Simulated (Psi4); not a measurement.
Input for Psi4:
```
memory 2 GB

molecule mol {
1 2
C    -0.000000   -0.000000   -0.483127
N     0.000000    0.000000    0.641659
H    -0.000000   -0.000000   -1.592853
}

set {
  basis 3-21g
  reference uhf
  freeze_core true
}

energy('mp2')
print_variables()
```

Q: Predict the SCF-reference <S^2> from MP2/3-21G run with Psi4.

A: 1.069

Q: Predict the number of basis functions from MP2/3-21G.

A: 20

Q: What is the computed total energy (MP2/3-21G)?

A: -92.0573 Eh

Q: What is the computed MP2 correlation energy (MP2/3-21G)?

A: -0.1537 Eh

These values belong to the state on which the SCF converged, which isn't shown to be the lowest.
